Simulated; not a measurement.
A barrier at the coupled-cluster level

Start structure (C2H7BS, closed shell), relaxed at PBE0-D4/def2-TZVP:

B1  (0.049, -0.338, -0.054)
S2  (0.696, -2.012, -0.123)
C3  (0.885, 0.859, 0.516)
H4  (0.494, 1.107, 1.511)
C5  (-1.414, -0.132, -0.581)
H6  (1.927, -1.785, 0.364)
H7  (0.749, 1.761, -0.089)
H8  (1.954, 0.668, 0.624)
H9  (-2.006, 0.439, 0.142)
H10  (-1.953, -1.050, -0.822)
H11  (-1.380, 0.484, -1.488)
(Å)

The step: C₂H₇BS ([CH3][B]([CH3])[SH]) → C₂H₅B ([CH2][B][CH3]) + H₂S (still joined by a long B–S bond); bonds formed: S2–H4; bonds broken: C3–H4; bonds weakened to dative contacts: B1–S2. Basis: def2-TZVPP and def2-QZVPP; cores frozen in the correlated methods. Extrapolation: Hartree–Fock as exp(−7.88 √X), correlation as X^−2.97. Energies below are by CCSD(T) at an estimated basis limit (MP2 extrapolated from triple and quadruple zeta, plus CCSD(T) − MP2 in triple zeta).

Task: What are the electronic barrier and the energy of the step, from the start structure to the end structure? (Judge from chemistry; the value comes from the calculation.)

Result: By the calculation: Barrier 69.56 kcal/mol; step energy 59.20 kcal/mol (uphill); reverse barrier, their difference, 10.36 kcal/mol. Barrier and step energy count from the start structure, the reverse barrier from the end structure.

The saddle point: One imaginary mode of 505i cm⁻¹.
```json
{"pair": "S2–H4", "start (Å)": "3.53", "saddle (Å)": "1.46", "end (Å)": "1.35"}
{"pair": "B1–S2", "start (Å)": "1.80", "saddle (Å)": "2.10", "end (Å)": "1.98"}
{"pair": "C3–H4", "start (Å)": "1.10", "saddle (Å)": "1.98", "end (Å)": "3.60"}
```

Zero-point energy (harmonic, PBE0-D4): ZPE is 54.73 kcal/mol at the start and 51.08 kcal/mol at the saddle, so the barrier goes from 69.56 to 65.92 kcal/mol.

The T1 diagnostic stays at or below 0.013.

Labels in which every atom is bracketed show which atoms are joined, not bond orders.

For scale, one of the runs: CCSD(T)/def2-TZVPP, 233 basis functions, launched by `dft run in.yaml --threads 4 --pin off --events-out ev --progress --plain --max-ram 9574MiB`. The run took 69 s on 4 CPU threads of an Arm Neoverse V1 (shared host), with 4.1 GiB of host memory at its peak.
